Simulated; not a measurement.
A set of 12 reactions (ligand exchange), with CCSD(T)/CBS values in kJ/mol:

```json
{"reaction": "`[CH3][GaH][GeH2][F]` + `C[SeH]` → `C[Se][GeH2][F]` + `[CH3][GaH2]`", "ΔE": "-28.1"}
{"reaction": "`[BH2][AlH][O][SiH3]` + `O[SiH3]` → `[SiH3][O][AlH][O][SiH3]` + BH₃", "ΔE": "-195.1"}
{"reaction": "`O[SiH2]C[SiH2]O` + `N=CF` → `O[SiH2]/N=C/F` + `C[SiH2]O`", "ΔE": "-40.0"}
{"reaction": "`C[SiH2][SiH]1[CH2][AlH]1` + `O[AsH2]` → `C[SiH2][AsH]O` + `[CH2]1[AlH][SiH2]1`", "ΔE": "-12.6"}
{"reaction": "`C[CH](C)[Ga]([OH])[SH]` + CH₃OH → `C[O][Ga]([OH])[SH]` + `CCC`", "ΔE": "-66.0"}
{"reaction": "`C#C[O][SbH2]` + `N[SiH3]` → `[SiH3][NH][SbH2]` + `C#CO`", "ΔE": "26.3"}
{"reaction": "`B[SiH2]C(O)F` + `F[SiH2][SeH]` → `B[Se][SiH2]F` + `OC(F)[SiH3]`", "ΔE": "-106.9"}
{"reaction": "`C[Si](C)(F)[SeH]` + NH₃ → `C[Si](C)(N)F` + H₂Se", "ΔE": "-1.5"}
{"reaction": "`F[SiH2][AlH][NH][SiH3]` + H–F → `[F][AlH][NH][SiH3]` + `F[SiH3]`", "ΔE": "-196.5"}
{"reaction": "`F[Si]1(Cl)CO1` + H–F → `F[Si]1(F)CO1` + HCl", "ΔE": "-42.2"}
{"reaction": "`CO[CH2][GaH2]` + `BN` → `B[NH][GaH2]` + `COC`", "ΔE": "-72.0"}
{"reaction": "`C[N](C)[In]([CH3])[O][SiH3]` + HBr → `C[N](C)[In]([CH3])[Br]` + `O[SiH3]`", "ΔE": "-91.8"}
```

Isolated molecules relaxed with PBE0-D4/def2-TZVP; ΔE leaves out vibrations. CBS: MP2 limit from def2 TZ/QZ plus the TZ coupled-cluster correction, frozen cores. This one scheme is used for every species. DFT in def2-TZVPP. B3LYP here is the variant with VWN-RPA as its local correlation; programs differ in this. def2 core potentials past Kr. For As, Br, Ga, Ge, In, Sb, Se outer-core shells are correlated without core-valence functions, which leaves a few kJ/mol of doubt a bond. Scalar relativity is left out up to krypton. One conformer a species, not always the lowest.

(1) Give the mean, mean absolute and largest difference (level minus CCSD(T)/CBS, kJ/mol) for: PBE0-D4, B3LYP-D4, ωB97X-V, ωB97M-V, B2PLYP, PBE, r2SCAN, B3LYP, HF/def2-TZVPP, SCS-MP2/def2-TZVPP, CCSD/def2-TZVPP, MP2/def2-QZVPP, HF/CBS(def2), CCSD/CBS(def2). (An estimate is asked.)

The largest T1 diagnostic in the set is 0.015, for `C#C[O][SbH2]` (customary mark 0.02).

CCSD(T)/CBS is a level of theory with its own doubt, and the functionals carry their triple-zeta basis error, so these figures describe this set and don't rank the functionals.

## Answers

(1) Computed: 
| level | mean | mean absolute | largest |
| --- | --- | --- | --- |
| PBE0-D4 | 4.5 | 5.8 | 18.4 |
| B3LYP-D4 | -0.3 | 3.3 | 7.7 |
| ωB97X-V | -0.2 | 3.0 | -8.8 |
| ωB97M-V | -1.2 | 2.9 | -6.0 |
| B2PLYP | -4.0 | 5.5 | -13.2 |
| PBE | 5.8 | 7.4 | 24.2 |
| r2SCAN | -0.9 | 3.3 | -9.6 |
| B3LYP | -2.7 | 7.4 | -13.2 |
| HF/def2-TZVPP | -11.8 | 14.4 | -29.2 |
| SCS-MP2/def2-TZVPP | -5.2 | 5.6 | -14.3 |
| CCSD/def2-TZVPP | -2.4 | 3.7 | -9.9 |
| MP2/def2-QZVPP | -3.8 | 4.8 | -11.1 |
| HF/CBS(def2) | -12.4 | 15.2 | -30.6 |
| CCSD/CBS(def2) | -1.2 | 2.0 | -3.8 |

Wall times of runs on species here (2 to 19 atoms): PBE0-D4/def2-TZVPP single point (46 runs), 0.15 to 12 s each on 2 to 4 threads, plus one NVIDIA H100 GPU for 5 of the runs; wB97X-V/def2-TZVPP single point (46 runs), 0.4 to 13 s each on 2 to 4 threads, plus one NVIDIA H100 GPU for 5 of the runs; MP2/def2-QZVPP single point (33 runs), 4.3 to 37 s each on 2 to 4 threads, plus one NVIDIA H100 GPU for 6 of the runs; PBE0-D4/def2-TZVP vibrational analysis (36 runs), 1.2 s to 3 min each on 2 to 4 threads, plus one NVIDIA H100 GPU for one of the runs. They ran on various AMD EPYC, Arm Neoverse and Intel Xeon processors (where recorded). Some hosts and some GPUs were shared with other jobs. The program was a development build.
